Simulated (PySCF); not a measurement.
## Removing an electron from SiHMe2I

Compound: SiHMe2I, C2H7ISi.
Z-matrix (Å and degrees, PBE0-D3(BJ)/def2-SVP geometry), rows numbered from 1:
```
Si
H   1  1.4928
C   1  1.8703  2  110.85
H   3  1.0997  1  111.07  2    59.41
H   3  1.1022  1  109.96  2   -60.65
H   3  1.1006  1  110.51  2   179.61
C   1  1.8705  2  110.86  3  -125.62
H   7  1.0997  1  111.06  2   -56.61
H   7  1.1006  1  110.51  2  -176.86
H   7  1.1022  1  109.92  2    63.43
I   1  2.4711  2  105.87  3   117.15
```

Level: B3LYP/def2-SVPD (PySCF). Frontier orbitals with their largest atomic shares (Löwdin; up to four atoms above 4 %):

```json
{"orbital": "HOMO−3", "ε (eV)": "-9.21", "main atoms": "C7 26 %, C3 26 %, Si1 23 %, H4 6 %"}
{"orbital": "HOMO−2", "ε (eV)": "-8.78", "main atoms": "I11 59 %, Si1 20 %, C7 6 %, C3 6 %"}
{"orbital": "HOMO−1", "ε (eV)": "-7.13", "main atoms": "?"}
{"orbital": "HOMO", "ε (eV)": "-7.12", "main atoms": "?"}
{"orbital": "LUMO", "ε (eV)": "-0.50", "main atoms": "I11 50 %, Si1 26 %, H2 7 %, C7 6 %"}
{"orbital": "LUMO+1", "ε (eV)": "0.17", "main atoms": "I11 19 %, Si1 19 %, C7 13 %, C3 13 %"}
{"orbital": "LUMO+2", "ε (eV)": "0.61", "main atoms": "I11 27 %, Si1 14 %, C3 10 %, C7 10 %"}
```

Task: What vertical ionisation energy does ΔSCF give, and how far is −ε(HOMO) from it?

Result: ΔSCF: 9.51 eV (917 kJ/mol; threshold wavelength 130 nm); ⟨S²⟩ of the doublet left behind is 0.753, against 0.75 for a pure doublet. −ε(HOMO) is 7.12 eV, 2.39 eV below it. For the exact functional −ε(HOMO) would equal the first vertical ionisation energy; B3LYP (global hybrid, 20 % exact exchange) falls short of its own ΔSCF value by 25 %. Holes in the HOMO−1 and HOMO−2 were tried too where these lie within 1.2 eV of the HOMO; the lowest converged state counts.

Task: On which atoms does the HOMO lie?

Result: HOMO: I11 85 %, Si1 9 %; HOMO−1: I11 86 %, Si1 7 %. These 2 orbitals lie within 0.02 eV of one another. The HOMO−2 lies 1.66 eV lower.

Task: How many of the 10 lowest singlet excitations (vertical TDDFT, same level) lie below the ionisation energy?

Result: All 10; they run from 5.59 to 7.31 eV.

Task: What kinetic energy would electrons from this vertical process carry with He II light (40.814 eV)?

Result: 40.81 − 9.51 = 31.30 eV.

Task: What total energies stand behind the ΔSCF value?

Result: E(N) = -667.65533 Eh and E(N − 1) = -667.30599 Eh at the same geometry, 0.34934 Eh apart.

Isolated species at its PBE0-D3(BJ)/def2-SVP geometry, gas phase. Atoms past krypton carry effective core potentials; spin–orbit coupling is left out.

Cost: the TDDFT B3LYP/def2-SVPD run behind this (11 atoms in its input) took 30 s on one thread (processor not recorded).
